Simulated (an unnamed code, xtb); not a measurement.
## Relative energy of two isomers of C4H2F3NSe

We compare a, `FC(F)(F)c1cnc[se]1`, a singlet, with b, `FC(F)(F)c1cn[se]c1`, a singlet. Both are isolated molecules in the gas phase, relaxed with r2SCAN-D4/def2-SVP.

Estimate which is lower in electronic energy at CCSD(T)/def2-SVP + ΔMP2/def2-TZVPP, and by roughly how much.

The CCSD(T)/def2-SVP + ΔMP2/def2-TZVPP calculation puts structure a lower, by 1.00 kcal/mol.

Level by level:

```tsv
level	geometry	E(b) − E(a) (kcal/mol)	departure from the last row (kcal/mol)	job, with rough time for the two
r2SCAN-D4/def2-SVP	r2SCAN-D4/def2-SVP	+3.72	+2.72	optimisation, 2 min
HF/def2-SVP	r2SCAN-D4/def2-SVP	+4.36	+3.36	part of the CCSD(T) run
MP2/def2-SVP	r2SCAN-D4/def2-SVP	+3.17	+2.17	part of the CCSD(T) run
CCSD(T)/def2-SVP	r2SCAN-D4/def2-SVP	+3.30	+2.30	single point
CCSD(T)/def2-SVP + ΔMP2/def2-TZVPP	r2SCAN-D4/def2-SVP	+1.00		single point, 2.2 min
```

As drawn, b has 1 C∷C, 1 N∷Se in place of 1 C∷N, 1 C∷Se (∷ is an aromatic bond).

None of the levels shown reverses the order. The largest departure from CCSD(T)/def2-SVP + ΔMP2/def2-TZVPP is that of HF/def2-SVP, 3.36 kcal/mol. A small imaginary or near-zero mode remains, so no thermal terms are given. Levels run at GFN2-xTB geometries aren't shown. The last row adds to CCSD(T) the change of the MP2 difference between the two basis sets, here −2.30 kcal/mol.

The correlated steps freeze 17 core orbitals; the filled d shell of Se is correlated, in a basis made for valence electrons. Codes used: unnamed code, xtb 6.7.1; the last row on 4 threads of Arm Neoverse V2 on a shared host.

Wall times with 11 atoms in the input: unnamed code (10 runs), 0.26 to 65 s each. They ran on 4 threads of Arm Neoverse V2. The times give a sense of scale. The machines were shared with other jobs. The unnamed code was a development build.
